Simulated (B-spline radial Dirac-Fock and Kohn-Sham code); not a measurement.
**No²⁺: non-radiative channels of the L1 vacancy**

System: No²⁺, [Rn] 5f14, inside a Watson sphere of charge -2 and radius 2.2 Å (a model of the Madelung potential; inside it an electron's potential energy is raised by 13.1 eV).

Calculated with an atomic code on a B-spline grid, using one-electron (LDA, Dirac) transition rates at Dirac-Fock energies. Kinetic energies are configuration averages from the vacuum level; the two-hole energies are estimated from single-hole states.

| transition | kinetic energy (eV) | width (meV) | share (%) |
| --- | --- | --- | --- |
| L1-L2N7 | 295.4 | 260 | 1.9 |
| L1-L3M3 | 1529.8 | 402 | 3.0 |
| L1-L3M4 | 2185.7 | 3320 | 24.3 |
| L1-L3M5 | 2486.5 | 3850 | 28.2 |
| L1-L3N4 | 6167.4 | 578 | 4.2 |
| L1-L3N5 | 6245.6 | 659 | 4.8 |
| L1-L3N6 | 6679.0 | 316 | 2.3 |
| L1-L3N7 | 6700.6 | 368 | 2.7 |
| L1-M1M3 | 15743.7 | 262 | 1.9 |
| L1-M4M5 | 19335.4 | 265 | 1.9 |

Coster-Kronig rates are the weakest part of this model and often come out 1.5 to 2.5 times too large. The listed channels hold 75 % of the non-radiative rate. Summed by principal shells, of 13.6 eV in all: LLM 55.5 %, LLN 20.8 %, LMM 10.6 %, LLO 5.6 %, LMN 4.9 %, LMO 1.1 %.
